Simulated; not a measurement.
Polarisability of neutral xenon, [Xe], at imaginary frequency. Method: non-relativistic Kohn-Sham, exchange-only LDA, spin-unpolarised, spherical densities, point nucleus; relativity is left out, which matters for an element this heavy; computed with a radial shooting solver on a logarithmic mesh with Libxc functionals. Response by self-consistent Sternheimer equations with the Hartree and adiabatic exchange-only LDA kernel.

w (hartree),alpha1(iw) (bohr^3),alpha2(iw) (bohr^5)
0.00266,30.71,269.4
0.0143,30.67,269.1
0.0360,30.47,267.6
0.0697,29.85,262.9
0.118,28.40,252.0
0.186,25.73,231.2
0.280,21.70,198.9
0.413,16.75,157.2
0.605,11.71,112.2
0.892,7.398,71.33
1.35,4.252,39.66
2.12,2.238,18.90
3.59,1.047,7.453
6.94,0.3790,2.227
17.5,0.08203,0.3845

Static values: alpha1 = 30.71 bohr^3 (4.550 angstrom^3; uncoupled 51.39), alpha2 = 269.4 bohr^5, alpha3 = 4853 bohr^7. C6 = 332.9, C8 = 15110, triple-dipole C9 = 7295 atomic units. One-pole (London) frequency 4 C6 / (3 alpha1^2) = 0.471 hartree, against 0.266 for minus the highest occupied eigenvalue. The dipole shielding factor is 1.000, as the force sum rule N/Z = 1.000 demands. Recommended static value: 27.32 bohr^3 (Schwerdtfeger and Nagle, 2023 table).

The calculation behind this took 0.58 s (wall time) on one thread (processor not recorded).
